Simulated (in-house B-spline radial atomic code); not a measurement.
PBE excitations of Rn⁶⁺

Method: PBE. Computed with a B-spline radial code for spherical atoms: linear response of the closed shell [Xe] 4f14 5d10 6s2 with the functional's adiabatic kernel; scalar-relativistic (spin-free one-electron X2C), finite nucleus, no spin-orbit coupling, no double excitations, S, P, D and F terms only; shells from n = 4 respond. Only terms of natural parity with L up to 3 were computed.

Spin-orbit coupling is strong here, so these LS terms don't match observed levels.

Command:
```bash
python run_td.py task.json out
```
Settings (radii: box in bohr, nucleus in fm):
```
Z                        86
electrons                80
configuration            [Xe] 4f14 5d10 6s2
hamiltonian              x2c
method                   pbe,pbe
box_radius               14.35
rms_radius               5.6915
intervals                69
```

Time taken, with all properties: 4.8 s on 1 thread of Arm Neoverse N1 (shared host).

The lowest states, in the order of their Tamm-Dancoff energies; the method's threshold (minus the highest occupied level) is 84.99 eV. Labels give the largest channel, * marks a mixed state, and oscillator strengths are full-response dipole values. Semilocal kernels can invert the small singlet-triplet splittings of Rydberg terms. Energies in eV:

```json
{"state": "6s → 6p 3P", "full response": "17.415", "Tamm-Dancoff": "17.478", "oscillator strength": "-"}
{"state": "6s → 6p 1P", "full response": "21.041", "Tamm-Dancoff": "21.578", "oscillator strength": "1.7"}
{"state": "6s → 5f 3F", "full response": "36.71", "Tamm-Dancoff": "36.76", "oscillator strength": "-"}
{"state": "6s → 5f 1F", "full response": "38.08", "Tamm-Dancoff": "38.10", "oscillator strength": "-"}
{"state": "6s → 6d 3D", "full response": "?", "Tamm-Dancoff": "?", "oscillator strength": "-"}
{"state": "6s → 6d 1D", "full response": "40.01", "Tamm-Dancoff": "40.03", "oscillator strength": "-"}
{"state": "6s → 7s 3S", "full response": "43.38", "Tamm-Dancoff": "43.39", "oscillator strength": "-"}
{"state": "6s → 7s 1S", "full response": "44.24", "Tamm-Dancoff": "44.28", "oscillator strength": "-"}
{"state": "5d → 6p 3P", "full response": "48.15", "Tamm-Dancoff": "48.18", "oscillator strength": "-"}
{"state": "5d → 6p 3F", "full response": "?", "Tamm-Dancoff": "?", "oscillator strength": "-"}
```

Problem. Where does 5d → 6p 3F lie?

Solution. At 48.39 eV in full response, 48.41 eV in Tamm-Dancoff.

Problem. Where does 6s → 6d 3D lie?

Solution. At 39.07 eV in full response, 39.08 eV in Tamm-Dancoff.

Problem. How large is the singlet-triplet splitting of 6s → 6p (P terms) in Tamm-Dancoff?

Solution. 4.1 eV, from the unrounded values.

Problem. What polarisabilities and dispersion coefficient does the method give?

Solution. Dipole 4.642 bohr³, quadrupole 7.797 bohr⁵, C6 21.23 hartree·bohr⁶ for two such species.
